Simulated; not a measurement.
Values are calculated unless marked as measured or tabulated.
Cd, 48 electrons, occupied as [Kr] 4d10 5s2. Code: a radial shooting solver on a logarithmic mesh with Libxc functionals. Model: scalar-relativistic Kohn-Sham, Wu-Cohen GGA, spin-unpolarised, spherical densities, finite nucleus; Fermi nuclear charge, rms radius 4.6087 fm.

Normalised radial functions P(r) = r R(r), r in bohr:

r	4d
0.001398	0.0000
0.001865	0.0000
0.002508	0.0000
0.003345	0.0000
0.004461	0.0001
0.00595	0.0002
0.007936	0.0005
0.01067	0.0012
0.01423	0.0026
0.01898	0.0057
0.02531	0.0122
0.03376	0.0251
0.04503	0.0498
0.06054	0.0954
0.08075	0.1680
0.1077	0.2707
0.1436	0.3881
0.1916	0.4733
0.2576	0.4471
0.3436	0.2391
0.4582	-0.1451
0.6112	-0.5837
0.8151	-0.8860
1.096	-0.9241
1.462	-0.7440
1.95	-0.4880
2.6	-0.2639
3.468	-0.1145
4.663	-0.0360
6.219	-0.0082
8.295	-0.0011

4d: eigenvalue -11.723 eV, 1 radial node at r = 0.416 bohr, <r> = 1.29 bohr, 90 % of the charge inside 2.07 bohr.

The calculation behind this took 0.15 s of wall time on one thread (processor not recorded).
